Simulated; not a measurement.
Reaction (hydrogenolysis of a C–Se bond): `[SiH3]B1NC1[SeH]` + H₂ → `[SiH3]B1CN1` + H₂Se

Isolated molecules relaxed with PBE0-D4/def2-TZVP; ΔE leaves out vibrations. CCSD(T)/CBS adds triple-zeta CCSD(T) − MP2 to the extrapolated MP2 energy (def2 sets, frozen cores). This one scheme is used for every species. Functionals use def2-TZVPP. For Se outer-core shells are correlated without core-valence functions, which leaves a few kJ/mol of doubt a bond. Scalar relativity is left out up to krypton. One conformer a species, not always the lowest.

```
   level  ΔE (kJ/mol)
 PBE0-D4        -51.1
BHLYP-D4        -57.9
```

(1) What does CCSD(T)/CBS give? (Estimate.)

Largest T1 diagnostic among the species: 0.014.

Answers

(1) The program gave: -49.5 kJ/mol. The listed levels differ from it by -1.6, -8.4 kJ/mol.

From PBE to PBE0 (25 % exact exchange), in def2-TZVPP and without D4, ΔE moves by −6.5 kJ/mol. In def2-TZVPP, CCSD(T) changes the Hartree–Fock value by +28.8 kJ/mol (the triples alone add +7.1 kJ/mol) and MP2 changes it by +38.2 kJ/mol. At CCSD(T), def2-SVP lies −15.8 kJ/mol from the extrapolated value and def2-TZVPP −1.6 kJ/mol.

CCSD(T)/CBS has its own doubt, a few kJ/mol and more with outer-core shells, so smaller differences from it don't rank the levels.

Wall-clock times of runs on species here (2 to 11 atoms): BHLYP-D4/def2-TZVPP single point (4 runs), 0.1 to 3.5 s each; PBE0-D4/def2-TZVP vibrational analysis (4 runs), 0.15 s to 2.4 min each. They ran on 2 to 4 threads of AMD EPYC 7R13 or Arm Neoverse V1 (where recorded). Some hosts were shared, so the times are rough. The program was a development build.
